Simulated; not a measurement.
Species: Ac LXXXV. Configuration: [He] 2s1.5 2p1 3s0.5 (fractional occupations, a model configuration). All-electron calculation, scalar-relativistic Kohn-Sham, PBE, spin-unpolarised, spherical densities, finite nucleus; Fermi nuclear charge, rms radius 5.6697 fm. Program: a radial shooting solver on a logarithmic mesh with Libxc functionals.

Normalised radial functions P(r) = r R(r), r in bohr:

| r | 2s | 3s |
|---|---|---|
| 0.0006953 | 0.8644 | 0.4625 |
| 0.0007777 | 0.9337 | 0.4994 |
| 0.000863 | 1.0019 | 0.5357 |
| 0.0009576 | 1.0739 | 0.5740 |
| 0.001063 | 1.1498 | 0.6143 |
| 0.001188 | 1.2356 | 0.6598 |
| 0.001319 | 1.3189 | 0.7040 |
| 0.001463 | 1.4055 | 0.7498 |
| 0.001624 | 1.4950 | 0.7970 |
| 0.001816 | 1.5941 | 0.8491 |
| 0.002015 | 1.6879 | 0.8983 |
| 0.002236 | 1.7824 | 0.9476 |
| 0.002481 | 1.8767 | 0.9965 |
| 0.002775 | 1.9764 | 1.0478 |
| 0.003079 | 2.0654 | 1.0932 |
| 0.003417 | 2.1489 | 1.1352 |
| 0.003791 | 2.2247 | 1.1724 |
| 0.00424 | 2.2945 | 1.2055 |
| 0.004705 | 2.3448 | 1.2277 |
| 0.005221 | 2.3776 | 1.2396 |
| 0.005793 | 2.3887 | 1.2389 |
| 0.006428 | 2.3738 | 1.2232 |
| 0.00719 | 2.3232 | 1.1863 |
| 0.007978 | 2.2387 | 1.1306 |
| 0.008852 | 2.1131 | 1.0514 |
| 0.009822 | 1.9416 | 0.9461 |
| 0.01099 | 1.7004 | 0.8010 |
| 0.01219 | 1.4204 | 0.6352 |
| 0.01353 | 1.0843 | 0.4388 |
| 0.01501 | 0.6918 | 0.2125 |
| 0.01679 | 0.2087 | -0.0617 |
| 0.01863 | -0.2904 | -0.3396 |
| 0.02067 | -0.8289 | -0.6322 |
| 0.02293 | -1.3940 | -0.9291 |
| 0.02565 | -2.0126 | -1.2377 |
| 0.02846 | -2.5741 | -1.4957 |
| 0.03158 | -3.0983 | -1.7061 |
| 0.03505 | -3.5589 | -1.8469 |
| 0.0392 | -3.9537 | -1.8954 |
| 0.04349 | -4.2009 | -1.8234 |
| 0.04826 | -4.3140 | -1.6229 |
| 0.05355 | -4.2827 | -1.2868 |
| 0.05942 | -4.1070 | -0.8189 |
| 0.06646 | -3.7705 | -0.1887 |
| 0.07375 | -3.3469 | 0.4782 |
| 0.08183 | -2.8513 | 1.1742 |
| 0.0908 | -2.3235 | 1.8405 |
| 0.1016 | -1.7656 | 2.4523 |
| 0.1127 | -1.2948 | 2.8607 |
| 0.125 | -0.8958 | 3.0725 |
| 0.1387 | -0.5812 | 3.0704 |
| 0.1552 | -0.3369 | 2.8440 |
| 0.1722 | -0.1872 | 2.4698 |
| 0.1911 | -0.0954 | 2.0015 |
| 0.212 | -0.0441 | 1.5081 |
| 0.2371 | -0.0171 | 1.0190 |
| 0.2631 | -0.0063 | 0.6487 |
| 0.292 | -0.0020 | 0.3768 |
| 0.324 | -0.0006 | 0.1979 |
| 0.3624 | -0.0001 | 0.0875 |
| 0.4021 | 0.0000 | 0.0361 |
| 0.4461 | 0.0000 | 0.0131 |

2s: eigenvalue -29460 eV, 1 radial node at r = 0.0176 bohr, <r> = 0.0582 bohr, 90 % of the charge inside 0.0904 bohr. 3s: eigenvalue -12463.1 eV, 2 radial nodes at r = 0.0164, 0.0685 bohr, <r> = 0.138 bohr, 90 % of the charge inside 0.200 bohr.

Timing: the run behind this took 0.08 s of wall time on one thread of Arm Neoverse N1. The host was shared, so the time is rough.
